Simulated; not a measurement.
Results of a calculation; reference values are marked as such.
Task: Valence configurations of the curium ion Cm+ (all share [Rn]). Code: a radial shooting solver on a logarithmic mesh with Libxc functionals. Model: Dirac Kohn-Sham, PBE, spin-unpolarised, spherical densities, finite nucleus; open shells fill j = l - 1/2 first; Fermi nuclear charge, rms radius 5.8153 fm. Order these by energy: 5f7 7s2; 5f6 6d1 7s1 7p1; 5f7 6d2; 5f7 7s1 7p1; 5f7 6d0.5 7s1.5; 5f7 6d1 7s1; 5f6.5 6d0.5 7s2; 5f6 7s2 7p1; 5f6 6d1 7s2; 5f7 7p2.

Result: From the lowest, in eV above it: 5f7 7s2 0.000; 5f7 6d0.5 7s1.5 0.724; 5f7 6d1 7s1 1.520; 5f6.5 6d0.5 7s2 2.502; 5f7 6d2 3.310; 5f7 7s1 7p1 3.735; 5f6 6d1 7s2 5.655; 5f7 7p2 7.534; 5f6 7s2 7p1 9.238; 5f6 6d1 7s1 7p1 9.630. NIST lists [Rn] 5f7 7s2 as the ground configuration; this level of theory agrees among the configurations tried. The energies are those of spherical spin-averaged densities, not of single terms.

Cost: 10 timed runs behind this took 0.28 to 0.31 s of wall time each (median 0.29 s), on one thread of Arm Neoverse N1. The hosts were shared with other jobs.
